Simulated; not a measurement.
Species: Cf2+. Configuration: [Rn] 5f9 6d1 (not the ground configuration).

All-electron calculation, Dirac Kohn-Sham, BLYP, spin-unpolarised, spherical densities, point nucleus; open shells fill j = l - 1/2 first. Program: a radial shooting solver on a logarithmic mesh with Libxc functionals.

Energy parts (eV):
| part | energy |
|---|---|
| total | -900964.46 |
| kinetic | 1151031.09 |
| electron-nucleus | -2368310.55 |
| Hartree | 331027.59 |
| exchange-correlation | -14712.59 |

Orbitals (lengths in bohr, moments of r in powers of bohr; r(max) is where P^2 peaks):
orbital,occ.,eigenvalue (eV),r(max),<r>,<r^4>,small-component weight
1s1/2,2,-135482.7,0.007182,0.01237,1.380e-07,1.49e-01
2s1/2,2,-25942.13,0.04388,0.05106,0.00001811,3.55e-02
2p1/2,2,-25052.72,0.03073,0.04098,0.00001017,3.56e-02
2p3/2,4,-19778.19,0.04050,0.05209,0.00002157,2.92e-02
3s1/2,2,-6690.779,0.1244,0.1334,0.0006438,1.23e-02
3p1/2,2,-6288.921,0.1147,0.1249,0.0005404,1.22e-02
3p3/2,4,-5053.300,0.1340,0.1448,0.0009325,1.03e-02
3d3/2,4,-4438.130,0.1025,0.1244,0.0005801,1.02e-02
3d5/2,6,-4197.507,0.1075,0.1301,0.0006749,9.79e-03
4s1/2,2,-1778.738,0.2760,0.2884,0.01266,4.56e-03
4p1/2,2,-1594.857,0.2715,0.2858,0.01271,4.46e-03
4p3/2,4,-1262.516,0.3081,0.3240,0.02066,3.73e-03
4d3/2,4,-976.5782,0.2949,0.3183,0.02087,3.52e-03
4d5/2,6,-917.0483,0.3051,0.3293,0.02375,3.35e-03
4f5/2,6,-540.3140,0.2556,0.3132,0.02275,3.01e-03
4f7/2,8,-523.9998,0.2600,0.3185,0.02419,2.94e-03
5s1/2,2,-419.2601,0.5641,0.5892,0.2108,1.56e-03
5p1/2,2,-344.6382,0.5769,0.6085,0.2461,1.46e-03
5p3/2,4,-260.0234,0.6503,0.6891,0.4049,1.19e-03
5d3/2,4,-151.9143,0.6912,0.7568,0.6355,9.76e-04
5d5/2,6,-139.3350,0.7144,0.7845,0.7356,9.18e-04
5f5/2,6,-22.6435,0.8588,1.128,5.152,4.81e-04
5f7/2,3,-20.9334,0.8764,1.165,6.040,4.56e-04
6s1/2,2,-73.4805,1.183,1.293,5.027,3.83e-04
6p1/2,2,-51.2806,1.283,1.439,8.074,3.07e-04
6p3/2,4,-37.7104,1.491,1.696,15.82,2.19e-04
6d3/2,1,-14.9620,2.035,2.522,90.64,9.22e-05
6d5/2,0,-14.1192,2.146,2.652,109.9,8.23e-05

The highest occupied level is 6d3/2 at -14.962 eV. The density falls to 0.001 e/bohr^3 at r = 3.85 bohr.

Cost: the run behind this took 0.23 s of wall time on one thread (processor not recorded).
